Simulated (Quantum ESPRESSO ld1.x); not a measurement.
Values are calculated unless marked as measured or tabulated.
Am55+, 40 electrons, occupied as [Kr] 4d4.

Code: ld1.x of Quantum ESPRESSO 7.5. Model: scalar-relativistic Kohn-Sham, LDA (Slater exchange, Perdew-Zunger correlation), spin-polarised, spherical densities, point nucleus; open shells are filled with parallel spins first.

Energy parts (eV):
part                      energy
total                  -763931.2
kinetic                 924461.8
electron-nucleus      -1823630.8
Hartree                 145100.1
exchange-correlation     -9862.3

Orbitals (lengths in bohr, moments of r in powers of bohr; <r^-3> diverges for s and p1/2; r(max) is where P^2 peaks; r(90%) holds 90 % of the orbital's charge):
\begin{tabular}{lrrrrrr}
orbital & occ. & eigenvalue (eV) & <r^4> & r(max) & r(90%) & <r^-3> \\ \hline
1s up & 1 & -128556 & 1.642e-07 & 0.007647 & 0.0242 & - \\
1s down & 1 & -128555 & 1.642e-07 & 0.007647 & 0.0242 & - \\
2s up & 1 & -26753.3 & 0.00002208 & 0.04590 & 0.0853 & - \\
2s down & 1 & -26747.1 & 0.00002207 & 0.04590 & 0.0853 & - \\
2p up & 3 & -22487.8 & 0.00002081 & 0.03962 & 0.0840 & 54580 \\
2p down & 3 & -22482.3 & 0.00002080 & 0.03962 & 0.0840 & 54590 \\
3s up & 1 & -8952.07 & 0.0007428 & 0.1296 & 0.205 & - \\
3s down & 1 & -8947.80 & 0.0007414 & 0.1296 & 0.204 & - \\
3p up & 3 & -7768.93 & 0.0008911 & 0.1330 & 0.215 & 13800 \\
3p down & 3 & -7764.31 & 0.0008887 & 0.1330 & 0.215 & 13810 \\
3d up & 5 & -6826.02 & 0.0006713 & 0.1085 & 0.201 & 1492 \\
3d down & 5 & -6820.20 & 0.0006698 & 0.1085 & 0.201 & 1492 \\
4s up & 1 & -4141.37 & 0.01097 & 0.2763 & 0.398 & - \\
4s down & 1 & -4126.94 & 0.01098 & 0.2762 & 0.398 & - \\
4p up & 3 & -3709.97 & 0.01382 & 0.2919 & 0.422 & 4660 \\
4p down & 3 & -3695.81 & 0.01386 & 0.2918 & 0.423 & 4652 \\
4d up & 4 & -3336.08 & 0.01418 & 0.2866 & 0.427 & 497.1 \\
4d down & 0 & -3321.82 & 0.01424 & 0.2866 & 0.428 & 496.8 \\
5s up & 0 & -2367.85 & 0.08911 & 0.4948 & 0.666 & - \\
5s down & 0 & -2360.60 & 0.08981 & 0.4955 & 0.668 & - \\
5p up & 0 & -2171.51 & 0.1113 & 0.5240 & 0.705 & 2072 \\
5p down & 0 & -2164.98 & 0.1123 & 0.5249 & 0.707 & 2060 \\
\end{tabular}

The highest occupied level is 4d up at -3336.1 eV. Summed over all electrons, <r^2> = 1.581 bohr^2, which gives a Langevin (diamagnetic) susceptibility term of -1.25 x 10^-6 cm^3/mol. Spin moment in Bohr magnetons: 4. The density falls to 0.001 e/bohr^3 at r = 0.81 bohr. For comparison, the ionisation energy in NIST's Atomic Spectra Database is 3402 eV (theoretical). In exact Kohn-Sham theory the highest level is minus the ionisation energy; the functional's error, spin-orbit coupling or QED terms that a run lacks, the filling of open shells and the uncertainty of a tabulated value can all part the two.

Beside tabulated values, note that scalar-relativistic runs lack spin-orbit coupling.

Cost: the calculation behind this took 0.89 s on one thread (processor not recorded).
